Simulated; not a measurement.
Consider the ligand exchange at the Si–C bond: `SC[SiH2]I` + `[SH][GeH3]` → `[GeH3][S][SiH2]I` + CH₃SH.

Program: an electronic-structure code. Geometries: PBE0-D4/def2-TZVP. ΔE: electronic, gas phase. CCSD(T)/CBS adds triple-zeta CCSD(T) − MP2 to the extrapolated MP2 energy (def2 sets, frozen cores). This one scheme is used for every species. Functionals use def2-TZVPP. B3LYP here is the variant with VWN-RPA as its local correlation; programs differ in this. HSE06 is defined as in plane-wave codes. Elements past krypton have def2 core potentials. For Ge, I outer-core shells are correlated without core-valence functions, which leaves a few kJ/mol of doubt a bond. Scalar relativity is left out up to krypton. One conformer a species, not always the lowest.

| level | ΔE (kcal/mol) | difference from CCSD(T)/CBS |
| --- | --- | --- |
| BLYP-D4 | -14.3 | 0.6 |
| B97M-V | -15.3 | -0.4 |
| r2SCAN0-D4 | -15.3 | -0.4 |
| HSE06-D4 | -15.1 | -0.2 |
| BHLYP-D4 | -15.2 | -0.3 |
| CAM-B3LYP-D4 | -14.0 | 0.9 |
| ωB97M-V | -14.1 | 0.8 |
| revPBE | -15.5 | -0.6 |
| r2SCAN | -15.3 | -0.4 |
| B3LYP | -14.8 | 0.1 |
| BHLYP | -14.9 | 0.0 |
| HF/def2-SVP | -14.3 | 0.6 |
| HF/def2-TZVPP | -15.6 | -0.7 |
| MP2/def2-TZVPP | -15.1 | -0.2 |
| SCS-MP2/def2-TZVPP | -14.9 | 0.0 |
| SCS-MP2/def2-QZVPP | -15.2 | -0.3 |
| CCSD(T)/CBS | -14.9 | 0 |

Largest T1 diagnostic among the species: 0.011.

At CCSD(T), def2-SVP lies +2.0 kcal/mol from the extrapolated value and def2-TZVPP +0.7 kcal/mol. Leaving LDA and LC-ωPBE aside and taking each functional with its dispersion term where it has one, the values spread over 1.4 kcal/mol, from r2SCAN0-D4 to CAM-B3LYP-D4. LDA lies +1.9 kcal/mol from PBE without D4.

CCSD(T)/CBS has its own doubt, a few kJ/mol and more with outer-core shells, so smaller differences from it don't rank the levels.

Wall-clock times of runs on species here (6 to 9 atoms): BLYP-D4/def2-TZVPP single point (4 runs), 0.3 to 1.3 s each; CAM-B3LYP-D4/def2-TZVPP single point (4 runs), 0.45 to 2 s each; wB97M-V/def2-TZVPP single point (4 runs), 1.1 to 6.5 s each; PBE0-D4/def2-TZVP vibrational analysis (4 runs), 7.5 to 76 s each. They ran on 2 to 4 threads of AMD EPYC 9R45 or Intel Xeon 6975P-C (where recorded). Some hosts were shared with other jobs. The program was a development build.
